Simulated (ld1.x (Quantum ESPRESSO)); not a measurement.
chromium (Cr): excitation energies, all-electron against ultrasoft

Cr, ultrasoft, made with ld1.x (Quantum ESPRESSO) 7.5 (LDA (PZ), fully relativistic). Core [Ne] 3s2, reference 3p6 3d5 4s0.5 4p0.5. Waves: 4s (bound): rcut 2.90, rcutus 3.15 bohr; 4s channel at -0.05 Ry: rcut 2.90, rcutus 3.15 bohr; 3p (bound): rcut 1.35, rcutus 1.70 bohr; 4p (bound): rcut 1.35, rcutus 1.70 bohr; 3d (bound): rcut 1.60, rcutus 2.00 bohr; 3d channel at 0.95 Ry: rcut 1.60, rcutus 2.00 bohr. Local part: all-electron potential smoothed inside 1.50 bohr (lloc = -1). Core correction: a·sin(br)/r model core, default radius (core density twice the valence density). Augmentation charge: built from norm-conserving waves at rcut, not smoothed further.

Open shells are filled in proportion to 2j + 1 (rel_dist='average').

Energies are relative to the spin-unpolarised reference configuration 3p6 3d5 4s0.5 4p0.5; without spin polarisation the order of configurations can differ from experiment. Not all tests gave a result: test run stopped at test 4 of 7 (negative rho).

```json
{"valence configuration": "3p6 3d5 4s1 4p0", "charge": "0", "ΔE all-electron (eV)": "-1.576", "error AE − PS (meV)": "+178"}
{"valence configuration": "3p6 3d5 4s0 4p0", "charge": "+1", "ΔE all-electron (eV)": "5.564", "error AE − PS (meV)": "+176"}
{"valence configuration": "3p6 3d4 4s0 4p0", "charge": "+2", "ΔE all-electron (eV)": "21.907", "error AE − PS (meV)": "-178"}
```

Levels in the configuration 3p6 3d5 4s1 4p0:

```tsv
level	all-electron (eV)	pseudo (eV)
3p j=1/2	-46.025	-46.090
3p j=3/2	-44.999	-45.061
3d j=3/2	-3.178	-3.196
3d j=5/2	-3.100	-3.118
4s j=1/2	-4.198	-4.186
```

A Bessel basis up to 400 Ry misses an occupied level by 0.43 Ry, so cutoffs and ghosts were not judged. The potential misses its own reference levels by up to 0.3 eV.

Time and hardware: the run behind this took 2 s (wall time) on one thread (processor not recorded).
